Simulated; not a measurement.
A set of 12 reactions (ligand exchange), with CCSD(T)/CBS values in kJ/mol:

```tsv
reaction	ΔE
`F/C=C/[S][AlH2]` + `[OH][GaH2]` → `[AlH2][O][GaH2]` + `F/C=C\S`	-47.5
`[CH3][Ge][NH2]` + H–F → `[NH2][Ge][F]` + CH₄	-133.6
`O=CO[SiH2]CO` + NH₃ → `N[SiH2]CO` + `O=CO`	36.4
`[SiH3][SbH][SiH3]` + `N[SiH](Cl)Cl` → `[SiH3]N[SiH](Cl)Cl` + `[SiH3][SbH2]`	-10.9
`C[SiH](F)CCl` + `C=N` → `C=N[SiH](F)CCl` + CH₄	-47.3
`B[O][Al]([Cl])[Cl]` + NH₃ → `[NH2][Al]([Cl])[Cl]` + `BO`	33.0
`O[Si](F)(F)[SiH3]` + H–F → `O[Si](F)(F)F` + SiH₄	-158.6
`F[SiH2][CH2][GeH3]` + `N[SiH2][SiH3]` → `F[SiH2]N[SiH2][SiH3]` + `[CH3][GeH3]`	-70.1
`F[SiH](F)[SeH]` + `N[SiH](O)O` → `O[SiH](O)N[SiH](F)F` + H₂Se	-24.8
`[Cl][Al]([Cl])[GeH3]` + CH₃NH₂ → `C[NH][Al]([Cl])[Cl]` + GeH₄	-61.1
`FBN[SiH3]` + `N=C(N)O` → `N/C(O)=N\[SiH3]` + `NBF`	-23.0
`[SiH3][O][GeH3]` + `[SiH3]N[SiH3]` → `[SiH3][N]([SiH3])[GeH3]` + `O[SiH3]`	19.8
```

Calculated with an electronic-structure code (gas phase, PBE0-D4/def2-TZVP geometries, no zero-point term in ΔE). CCSD(T)/CBS is the MP2 limit (def2-TZVPP, def2-QZVPP) plus CCSD(T) − MP2 in def2-TZVPP, frozen cores. This one scheme is used for every species. Double bonds are as drawn, so ΔE can hold a change between cis and trans. Functionals use def2-TZVPP. B3LYP here is the variant with VWN-RPA as its local correlation; programs differ in this. Elements past krypton have def2 core potentials. For Ga, Ge, Sb, Se outer-core shells are correlated without core-valence functions, which leaves a few kJ/mol of doubt a bond. Scalar relativity is left out up to krypton. Each species was taken in one conformer, which may not be the lowest.

(1) Give the mean, mean absolute and largest difference (level minus CCSD(T)/CBS, kJ/mol) for: PBE-D4, PBE0-D4, B3LYP-D4, ωB97X-V, ωB97M-V, B2PLYP, r2SCAN, HF/def2-TZVPP, CCSD/def2-TZVPP, HF/def2-QZVPP, MP2/def2-QZVPP, SCS-MP2/def2-QZVPP, MP2/CBS(def2), CCSD/CBS(def2). (An estimate is asked.)

The largest T1 diagnostic in the set is 0.016, for `O=CO` (customary mark 0.02).

CCSD(T)/CBS is a level of theory with its own doubt, and the functionals carry their triple-zeta basis error, so these figures describe this set and don't rank the functionals.

Results:

(1) The calculation gave: 
| level | mean | mean absolute | largest |
| --- | --- | --- | --- |
| PBE-D4 | 3.6 | 9.7 | 25.9 |
| PBE0-D4 | 2.4 | 6.7 | 15.8 |
| B3LYP-D4 | -3.7 | 5.5 | -16.7 |
| ωB97X-V | -2.1 | 3.6 | -15.9 |
| ωB97M-V | -2.7 | 3.8 | -13.4 |
| B2PLYP | -4.2 | 5.8 | -16.8 |
| r2SCAN | -2.2 | 4.5 | -17.5 |
| HF/def2-TZVPP | -8.8 | 15.3 | -34.5 |
| CCSD/def2-TZVPP | -2.9 | 4.0 | -9.9 |
| HF/def2-QZVPP | -9.4 | 16.5 | -37.2 |
| MP2/def2-QZVPP | -1.6 | 2.4 | -7.2 |
| SCS-MP2/def2-QZVPP | -3.5 | 4.6 | -11.3 |
| MP2/CBS(def2) | -0.5 | 2.7 | -5.5 |
| CCSD/CBS(def2) | -0.9 | 1.9 | -6.1 |

Wall times of runs on species here (2 to 13 atoms): PBE-D4/def2-TZVPP single point (45 runs), 0.2 to 7.5 s each on 2 to 4 threads, plus one NVIDIA H100 GPU for one of the runs; B97M-V/def2-TZVPP single point (38 runs), 0.45 to 32 s each on 2 to 4 threads; CCSD(T)/def2-QZVPP single point (17 runs), 0.75 s to 8 min each on 2 threads, plus one NVIDIA H100 GPU for 7 of the runs; PBE0-D4/def2-TZVP vibrational analysis (37 runs), 1.2 s to 4 min each on 2 to 4 threads, plus one NVIDIA H100 GPU for one of the runs. They ran on various AMD EPYC, Arm Neoverse and Intel Xeon processors (where recorded). Some hosts and some GPUs were shared, and the program was a development build.
